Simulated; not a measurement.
Relaxation of H5O2Si2 (charge -1) (drawn as O[Si-](O)[SiH3]). Method: PBE0/def2-TZVPD, restricted as run.

Input:
```yaml
crystal:
  periodic: [false, false, false]
  atoms:
    - { symbol: O, position_ang: [-1.2256, 1.6072, -0.6161] }
    - { symbol: Si, position_ang: [1.3498, -0.239, 0.0871] }
    - { symbol: O, position_ang: [-1.7269, -1.1479, -0.406] }
    - { symbol: Si, position_ang: [-0.6112, 0.0389, -0.9486] }
    - { symbol: H, position_ang: [-1.3191, 1.6381, 0.3694] }
    - { symbol: H, position_ang: [2.3018, 0.7765, -0.3869] }
    - { symbol: H, position_ang: [1.1574, -0.0934, 1.5376] }
    - { symbol: H, position_ang: [1.8727, -1.5813, -0.2071] }
    - { symbol: H, position_ang: [-1.799, -0.9991, 0.5705] }
basis:
  gaussian: { orbitals: def2-TZVPD }
hamiltonian:
  xc: pbe0
total_charge: -1
magnetization:
  spin_polarized: false
relax:
  f_tol: 0.004
  max_steps: 150
  escape_saddle: false
```

Output:

```
[...]
these checks for a lower state are left out or cut short: starts, cluster_reference, orbital_swaps, neighbouring_geometries, increment
integrals: 0.14 GiB planned
1215 factors; their error is unknown
mean field: 1.24 GiB planned
mean field -19924.50035749 eV, -732.2118828264 hartree, gradient 1.4e-5 eV, S^2 0.000000; 0 other end points of the search recorded, 0 dependent functions left out
the calculation of the forces begins
reference -19924.50040292 eV, -732.2118844958 hartree; 25, 25 occupied and 186, 186 virtual orbitals, 1215 factors
relax step   6: F+E_penalty+E_count = -19924.50035749 eV  Δ(F+E_penalty+E_count) = -3.495e-3 eV  max|allowed force component| = 8.832e-2 eV/Å  Δτ_max = 0.0264 Å  (32 SCF iters, accepted)
these checks for a lower state are left out or cut short: starts, cluster_reference, orbital_swaps, neighbouring_geometries, increment
integrals: 0.14 GiB planned
1215 factors; their error is unknown
mean field: 1.24 GiB planned
mean field -19924.50233262 eV, -732.2119554111 hartree, gradient 1.4e-5 eV, S^2 0.000000; 0 other end points of the search recorded, 0 dependent functions left out
the calculation of the forces begins
reference -19924.50237787 eV, -732.2119570741 hartree; 25, 25 occupied and 186, 186 virtual orbitals, 1215 factors
relax step   7: F+E_penalty+E_count = -19924.50233262 eV  Δ(F+E_penalty+E_count) = -1.975e-3 eV  max|allowed force component| = 4.834e-2 eV/Å  Δτ_max = 0.0463 Å  (32 SCF iters, accepted)
these checks for a lower state are left out or cut short: starts, cluster_reference, orbital_swaps, neighbouring_geometries, increment
integrals: 0.14 GiB planned
1215 factors; their error is unknown
mean field: 1.24 GiB planned
mean field evaluation 64: about -19924.4800 eV, gradient 3.4e-4 eV
mean field -19924.48003503 eV, -732.2111359897 hartree, gradient 1.7e-5 eV, S^2 0.000000; 0 other end points of the search recorded, 0 dependent functions left out
the calculation of the forces begins
reference -19924.48008002 eV, -732.2111376432 hartree; 25, 25 occupied and 186, 186 virtual orbitals, 1215 factors
relax step   8: F+E_penalty+E_count = -19924.48003503 eV  Δ(F+E_penalty+E_count) = +2.230e-2 eV  max|allowed force component| = 3.431e-1 eV/Å  Δτ_max = 0.0664 Å  (30 SCF iters, rejected (line search))
these checks for a lower state are left out or cut short: starts, cluster_reference, orbital_swaps, neighbouring_geometries, increment
integrals: 0.14 GiB planned
1215 factors; their error is unknown
mean field: 1.24 GiB planned
mean field -19924.50308987 eV, -732.2119832393 hartree, gradient 1.4e-5 eV, S^2 0.000000; 0 other end points of the search recorded, 0 dependent functions left out
the calculation of the forces begins
reference -19924.50313494 eV, -732.2119848958 hartree; 25, 25 occupied and 186, 186 virtual orbitals, 1215 factors
relax step   9: F+E_penalty+E_count = -19924.50308987 eV  Δ(F+E_penalty+E_count) = -7.572e-4 eV  max|allowed force component| = 3.876e-2 eV/Å  Δτ_max = 0.0332 Å  (32 SCF iters, accepted)
these checks for a lower state are left out or cut short: starts, cluster_reference, orbital_swaps, neighbouring_geometries, increment
integrals: 0.14 GiB planned
1215 factors; their error is unknown
mean field: 1.24 GiB planned
mean field -19924.50035183 eV, -732.2118826183 hartree, gradient 1.4e-5 eV, S^2 0.000000; 0 other end points of the search recorded, 0 dependent functions left out
the calculation of the forces begins
reference -19924.50039684 eV, -732.2118842725 hartree; 25, 25 occupied and 186, 186 virtual orbitals, 1215 factors
relax step  10: F+E_penalty+E_count = -19924.50035183 eV  Δ(F+E_penalty+E_count) = +2.738e-3 eV  max|allowed force component| = 1.758e-1 eV/Å  Δτ_max = 0.0233 Å  (32 SCF iters, rejected (line search))
these checks for a lower state are left out or cut short: starts, cluster_reference, orbital_swaps, neighbouring_geometries, increment
integrals: 0.14 GiB planned
1215 factors; their error is unknown
mean field: 1.24 GiB planned
mean field -19924.50336546 eV, -732.2119933672 hartree, gradient 1.4e-5 eV, S^2 0.000000; 0 other end points of the search recorded, 0 dependent functions left out
the calculation of the forces begins
reference -19924.50341049 eV, -732.2119950221 hartree; 25, 25 occupied and 186, 186 virtual orbitals, 1215 factors
relax step  11: F+E_penalty+E_count = -19924.50336546 eV  Δ(F+E_penalty+E_count) = -2.756e-4 eV  max|allowed force component| = 1.298e-2 eV/Å  Δτ_max = 0.0114 Å  (33 SCF iters, accepted)
these checks for a lower state are left out or cut short: starts, cluster_reference, orbital_swaps, neighbouring_geometries, increment
integrals: 0.14 GiB planned
1215 factors; their error is unknown
mean field: 1.24 GiB planned
mean field -19924.50360497 eV, -732.2120021690 hartree, gradient 1.4e-5 eV, S^2 0.000000; 0 other end points of the search recorded, 0 dependent functions left out
the calculation of the forces begins
reference -19924.50364985 eV, -732.2120038185 hartree; 25, 25 occupied and 186, 186 virtual orbitals, 1215 factors
relax step  12: F+E_penalty+E_count = -19924.50360497 eV  Δ(F+E_penalty+E_count) = -2.395e-4 eV  max|allowed force component| = 9.023e-3 eV/Å  Δτ_max = 0.0342 Å  (32 SCF iters, accepted)
these checks for a lower state are left out or cut short: starts, cluster_reference, orbital_swaps, neighbouring_geometries, increment
integrals: 0.14 GiB planned
1215 factors; their error is unknown
mean field: 1.24 GiB planned
mean field evaluation 96: about -19924.4802 eV, gradient 3.2e-1 eV
mean field -19924.50361449 eV, -732.2120025188 hartree, gradient 1.4e-5 eV, S^2 0.000000; 0 other end points of the search recorded, 0 dependent functions left out
the calculation of the forces begins
reference -19924.50365935 eV, -732.2120041676 hartree; 25, 25 occupied and 186, 186 virtual orbitals, 1215 factors
relax step  13: F+E_penalty+E_count = -19924.50361449 eV  Δ(F+E_penalty+E_count) = -9.518e-6 eV  max|allowed force component| = 6.914e-3 eV/Å  Δτ_max = 0.0046 Å  (34 SCF iters, accepted)
these checks for a lower state are left out or cut short: starts, cluster_reference, orbital_swaps, neighbouring_geometries, increment
integrals: 0.14 GiB planned
1215 factors; their error is unknown
mean field: 1.24 GiB planned
mean field -19924.50361852 eV, -732.2120026668 hartree, gradient 2.5e-5 eV, S^2 0.000000; 0 other end points of the search recorded, 0 dependent functions left out
the calculation of the forces begins
reference -19924.50366337 eV, -732.2120043153 hartree; 25, 25 occupied and 186, 186 virtual orbitals, 1215 factors
relax step  14: F+E_penalty+E_count = -19924.50361852 eV  Δ(F+E_penalty+E_count) = -4.027e-6 eV  max|allowed force component| = 5.733e-3 eV/Å  Δτ_max = 0.0020 Å  (24 SCF iters, accepted)
these checks for a lower state are left out or cut short: starts, cluster_reference, orbital_swaps, neighbouring_geometries, increment
integrals: 0.14 GiB planned
1215 factors; their error is unknown
mean field: 1.24 GiB planned
mean field -19924.50362036 eV, -732.2120027346 hartree, gradient 5.6e-5 eV, S^2 0.000000; 0 other end points of the search recorded, 0 dependent functions left out
the calculation of the forces begins
reference -19924.50366521 eV, -732.2120043829 hartree; 25, 25 occupied and 186, 186 virtual orbitals, 1215 factors
relax step  15: F+E_penalty+E_count = -19924.50362036 eV  Δ(F+E_penalty+E_count) = -1.844e-6 eV  max|allowed force component| = 3.310e-3 eV/Å  Δτ_max = 0.0002 Å  (20 SCF iters, accepted)
integrals: 0.14 GiB planned
1215 factors; their error is unknown
mean field: 1.24 GiB planned
mean field evaluation 128: about -19924.5036 eV, gradient 7.3e-4 eV
mean field -19924.50362036 eV, -732.2120027346 hartree, gradient 5.6e-5 eV, S^2 0.000000; 1 other end points of the search recorded, 0 dependent functions left out
the calculation of the forces begins
reference -19924.50366521 eV, -732.2120043829 hartree; 25, 25 occupied and 186, 186 virtual orbitals, 1215 factors
Total energy: -19924.50366521 eV, -732.2120043829 hartree
Atom 0 at    -1.286800     1.574220    -0.555114 Å, force     0.000615     0.001121     0.003164 eV/Å
Atom 1 at     1.251721    -0.226131     0.021403 Å, force     0.001714    -0.000238     0.000975 eV/Å
Atom 2 at    -1.771032    -1.087000    -0.352202 Å, force     0.000265    -0.000791     0.003310 eV/Å
Atom 3 at    -0.848874     0.057635    -1.269889 Å, force    -0.000518     0.000022    -0.000979 eV/Å
Atom 4 at    -1.136088     1.634098     0.391836 Å, force    -0.000795    -0.000646    -0.002912 eV/Å
Atom 5 at     2.368890     0.748550    -0.271467 Å, force    -0.000081     0.000050    -0.000393 eV/Å
Atom 6 at     1.099243    -0.083087     1.533663 Å, force    -0.000500     0.000108     0.000215 eV/Å
Atom 7 at     1.948449    -1.562093    -0.095295 Å, force    -0.000104    -0.000076    -0.000383 eV/Å
Atom 8 at    -1.625609    -1.056191     0.596964 Å, force    -0.000595     0.000450    -0.002997 eV/Å
Dipole moment:    -0.008970     0.052770     0.670678 e Å
```

Vibrations at the relaxed geometry, end of the output:

```
Atom 0 at    -1.286800     1.574220    -0.555114 Å, force     0.000604     0.001085     0.003167 eV/Å
Atom 1 at     1.251721    -0.226131     0.021403 Å, force     0.001962    -0.000279     0.001016 eV/Å
Atom 2 at    -1.771032    -1.087000    -0.352202 Å, force     0.000267    -0.000754     0.003312 eV/Å
Atom 3 at    -0.848874     0.057634    -1.269889 Å, force    -0.000652     0.000040    -0.001079 eV/Å
Atom 4 at    -1.136088     1.634098     0.391836 Å, force    -0.000736    -0.000553    -0.002865 eV/Å
Atom 5 at     2.368890     0.748550    -0.271467 Å, force    -0.000077     0.000042    -0.000397 eV/Å
Atom 6 at     1.099243    -0.083087     1.533663 Å, force    -0.000700     0.000141     0.000174 eV/Å
Atom 7 at     1.948449    -1.562093    -0.095295 Å, force    -0.000097    -0.000072    -0.000389 eV/Å
Atom 8 at    -1.625609    -1.056191     0.596964 Å, force    -0.000571     0.000349    -0.002938 eV/Å
Dipole moment:    -0.008977     0.052771     0.670682 e Å
Vibrations: 81.78 129.98 133.53 213.82 260.55 291.77 405.63 422.83 443.23 673.54 697.70 813.16 859.87 896.70 931.75 945.58 1998.17 2083.39 2085.85 3834.83 3842.78 cm⁻¹, zero-point energy 1.366703 eV
```

Outcome: the intended bonds are there; minimum. Another start of this set ends 40.5 kcal/mol lower at this level ([O-][SiH2]O[SiH3]; Cs). Bonds are judged by distance (1.2 times the sum of covalent radii, 1.32 for bridging hydrogen, 1.5 where pieces are held stiffly; atoms across a flat four-ring of two O, N, S or halogen bridges, and doubly bridged s-block atoms, are not joined).
